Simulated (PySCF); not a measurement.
## Computed properties of BH3O3, SMILES OB(O)O

boric acid (BH3O3), SMILES OB(O)O. Geometry optimised at PBE0-D3(BJ)/def2-SVP. The one conformer computed is planar with one O–H turned the other way round; it is not the lowest, which is the C3h form with all three O–H pointing the same way round. All values are computed for the isolated molecule unless a solvent is named; none is compared with measurement here.

**Structure.** The optimised structure has Cs symmetry. All 15 harmonic modes at PBE0-D3(BJ)/def2-SVP (PySCF) are real, so it is a minimum. With heavy atoms numbered as in [OH:1][B:2]([OH:3])[OH:4], the shortest bond between them is O1–B2 at 1.358 Å and the longest B2–O3 at 1.374 Å.

**Vibrations.** The strongest infrared lines (harmonic, unscaled, degenerate partners summed) lie at 1464 cm⁻¹ (467 km/mol, B 71 %, O 24 %), 1521 cm⁻¹ (352 km/mol, B 73 %, O 19 %, H 8 %), 468 cm⁻¹ (217 km/mol, H 86 %, O 13 %). The softest mode is at 281 cm⁻¹ and the zero-point energy is 30.8 kcal/mol.

**Electronic structure.** r2SCAN/def2-TZVPD (PySCF) places the frontier levels at -7.93 and -0.59 eV, a gap of 7.34 eV, and gives a dipole moment of 2.88 D (for this Cs conformer; it vanishes by symmetry in the C3h form) and a mean polarisability of 28.5 bohr³. PBE/def2-TZVPD (PySCF) at the same geometry gives -7.57 and -1.26 eV, so its gap is 1.03 eV narrower. An orbital gap is neither the optical nor the fundamental gap.

**Excitations.** TDA-PBE0/def2-SVPD (PySCF) has S1 at 7.63 eV (163 nm, f = 0.001, dark); the most intense of the 10 singlets computed lies at 9.08 eV (f = 0.05). T1 (TDA) is at 7.40 eV, 0.23 eV under S1. TDA-PBE/def2-SVPD (PySCF) puts S1 at 6.48 eV. No vertical singlet excitation falls in the visible range (under 3.1 eV).

**NMR.** GIAO shifts at B3LYP/pcSseg-2 (PySCF) (non-relativistic, atoms alike by connectivity averaged): ¹H at 2.5 ppm against TMS; ¹¹B at 8.4 ppm against BF3.
